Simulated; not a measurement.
Calculated with an electronic-structure code (gas phase, PBE0-D4/def2-TZVP geometries, no zero-point term in ΔE). CCSD(T)/CBS adds triple-zeta CCSD(T) − MP2 to the extrapolated MP2 energy (def2 sets, frozen cores). This one scheme is used for every species. One conformer a species, not always the lowest.

`CN[SiH2]C=O` + NH₃ → `CN[SiH2]N` + `C=O`  (ligand exchange at the Si–C bond)

`CN[SiH2]C=O`:

Z-matrix (Å, degrees):
```
C
N 1 1.451
H 1 1.095 2 113.1
H 1 1.094 2 110.8 3 -122.3
H 1 1.093 2 109.4 3 119.9
Si 2 1.703 1 123.2 3 -86.8
H 2 1.007 1 113.6 3 66.4
C 6 1.928 2 114.4 1 65.1
H 6 1.488 2 109.4 1 -175.1
H 6 1.490 2 110.4 1 -53.2
O 8 1.207 6 122.3 2 2.0
H 8 1.121 6 118.9 2 -177.6
```

NH₃:

Cartesian coordinates in Å:
```
N -0.230 -0.162 -0.009
H -0.459 0.822 -0.083
H 0.281 -0.283 0.857
H 0.409 -0.376 -0.764
```

`CN[SiH2]N`:

Cartesian coordinates in Å:
```
C -0.610 1.831 0.110
N -0.377 0.459 0.498
Si 0.691 -0.624 -0.283
N 0.137 -2.219 0.001
H -1.661 2.108 0.243
H -0.375 1.952 -0.950
H 0.002 2.553 0.665
H -0.643 0.250 1.447
H 2.106 -0.661 0.197
H 0.709 -0.142 -1.696
H 0.791 -2.979 0.078
H -0.769 -2.528 -0.309
```

`C=O`:

```xyz
4

C     0.001   -0.004    0.002
O    -0.234    1.078   -0.447
H    -0.251   -0.935   -0.546
H     0.484   -0.139    0.991
```

```json
{"species": "`CN[SiH2]C=O`", "HF/CBS(def2) energy (Eh)": "-498.17086"}
{"species": "NH₃", "HF/CBS(def2) energy (Eh)": "-56.22485"}
{"species": "`CN[SiH2]N`", "HF/CBS(def2) energy (Eh)": "-440.50448"}
{"species": "`C=O`", "HF/CBS(def2) energy (Eh)": "-113.92387"}
```

(1) Work out ΔE.

Largest T1 diagnostic among the species: 0.015.

Answers

(1) ΔE = (-440.50448) + (-113.92387) − (-498.17086) − (-56.22485) = -0.03264 Eh = -0.89 eV. CCSD(T)/CBS gives -0.76 eV.

From PBE to PBE0 (25 % exact exchange), in def2-TZVPP and without D4, ΔE moves by −0.07 eV. In def2-TZVPP, CCSD(T) changes the Hartree–Fock value by +0.12 eV (the triples alone add +0.02 eV) and MP2 changes it by +0.07 eV.

Wall-clock times of runs on species here (4 to 12 atoms): PBE0-D4/def2-TZVPP single point (4 runs), 0.35 to 2.4 s each; PBE0-D4/def2-TZVP vibrational analysis (3 runs), 4 to 99 s each; PBE0-D4/def2-TZVP relaxation (4 runs), 2.4 to 41 s each; CCSD(T)/def2-TZVPP single point (4 runs), 1 s to 2.7 min each. They ran on 2 to 4 threads of various AMD EPYC and Arm Neoverse processors (where recorded). Some hosts were shared with other jobs. The program was a development build.
